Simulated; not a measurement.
Results of a calculation; reference values are marked as such.
All-electron atom: K16+ in 1s1.5 2s1.5 (fractional occupations, a model configuration). Level of theory: Dirac Kohn-Sham, XLYP, spin-unpolarised, spherical densities, finite nucleus; Fermi nuclear charge, rms radius 3.4349 fm (a radial shooting solver on a logarithmic mesh with Libxc functionals).

Normalised radial functions P(r) = r R(r) (large component), r in bohr:

r           2s1/2   2p3/2
0.003883   0.2044  0.0042
0.004274   0.2230  0.0050
0.004705   0.2432  0.0061
0.005179   0.2650  0.0073
0.005701   0.2885  0.0088
0.006275   0.3137  0.0106
0.006908   0.3407  0.0128
0.007604   0.3695  0.0154
0.00837    0.4002  0.0185
0.009213   0.4328  0.0222
0.01014    0.4672  0.0267
0.01116    0.5033  0.0320
0.01229    0.5410  0.0384
0.01353    0.5802  0.0459
0.01489    0.6204  0.0549
0.01639    0.6614  0.0656
0.01804    0.7028  0.0782
0.01986    0.7438  0.0931
0.02186    0.7838  0.1106
0.02406    0.8219  0.1312
0.02649    0.8570  0.1554
0.02916    0.8880  0.1835
0.03209    0.9134  0.2162
0.03533    0.9315  0.2541
0.03889    0.9407  0.2977
0.0428     0.9388  0.3476
0.04712    0.9239  0.4044
0.05186    0.8937  0.4687
0.05709    0.8460  0.5409
0.06284    0.7788  0.6213
0.06917    0.6901  0.7099
0.07614    0.5786  0.8065
0.08382    0.4432  0.9106
0.09226    0.2838  1.0211
0.1016     0.1014  1.1364
0.1118    -0.1019  1.2544
0.1231    -0.3227  1.3722
0.1355    -0.5559  1.4864
0.1491    -0.7947  1.5927
0.1641    -1.0309  1.6864
0.1807    -1.2552  1.7626
0.1989    -1.4573  1.8164
0.2189    -1.6269  1.8429
0.241     -1.7537  1.8377
0.2652    -1.8292  1.7975
0.292     -1.8477  1.7213
0.3214    -1.8073  1.6104
0.3538    -1.7105  1.4686
0.3894    -1.5642  1.3022
0.4286    -1.3795  1.1195
0.4718    -1.1707  0.9305
0.5194    -0.9534  0.7452
0.5717    -0.7428  0.5732
0.6293    -0.5519  0.4218
0.6927    -0.3895  0.2958
0.7625    -0.2599  0.1967
0.8394    -0.1632  0.1235
0.9239    -0.0959  0.0727
1.017     -0.0523  0.0398
1.119     -0.0261  0.0200

2s1/2: eigenvalue -1019.0 eV, 1 radial node at r = 0.107 bohr, <r> = 0.332 bohr, 90 % of the charge inside 0.507 bohr. 2p3/2 (empty): eigenvalue -984.00 eV, 0 radial nodes, <r> = 0.284 bohr, 90 % of the charge inside 0.456 bohr.

The run behind this took 0.04 s of wall time on one thread (processor not recorded).
